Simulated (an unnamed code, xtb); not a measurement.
One start, two levels: GeF3(OH), start shape: trigonal monopyramidal, O at the apex.

```xyz
6

Ge    -0.2158    -0.3332    -0.5631
O      0.3450     0.8555     0.6881
H      0.5181     0.4774     1.5645
F     -0.3069     0.9373    -1.7293
F     -1.5904    -0.7108     0.4117
F      1.2500    -1.2261    -0.3717
```
Charge 0, spin multiplicity 1.

With GFN2-xTB as run in xtb the first stationary point (minimum) lies 29.7 kcal/mol below the start; the intended bonds are there, in a shape that is tetrahedral; point group Cs.

### Question
What does B3LYP (VWN5)/def2-TZVP, restricted (unnamed code) give from the same start?

### Answer
The same connectivity: the first stationary point (minimum) lies 44.7 kcal/mol below the start; the intended bonds are there, in a shape that is tetrahedral; point group Cs.
Bond lengths (Å): Ge1–O2 1.739, Ge1–F4 1.705, Ge1–F5 1.714, Ge1–F6 1.714, O2–H3 0.965; angles (°): O2–Ge1–F4 107.9, O2–Ge1–F5 112.8, O2–Ge1–F6 112.8, F4–Ge1–F5 108.5, F4–Ge1–F6 108.5, F5–Ge1–F6 106.3, Ge1–O2–H3 114.1.  Bonds are judged by distance (1.2 times the sum of covalent radii, 1.32 for bridging hydrogen, 1.5 where pieces are held stiffly; atoms across a flat four-ring of two O, N, S or halogen bridges, and doubly bridged s-block atoms, are not joined).
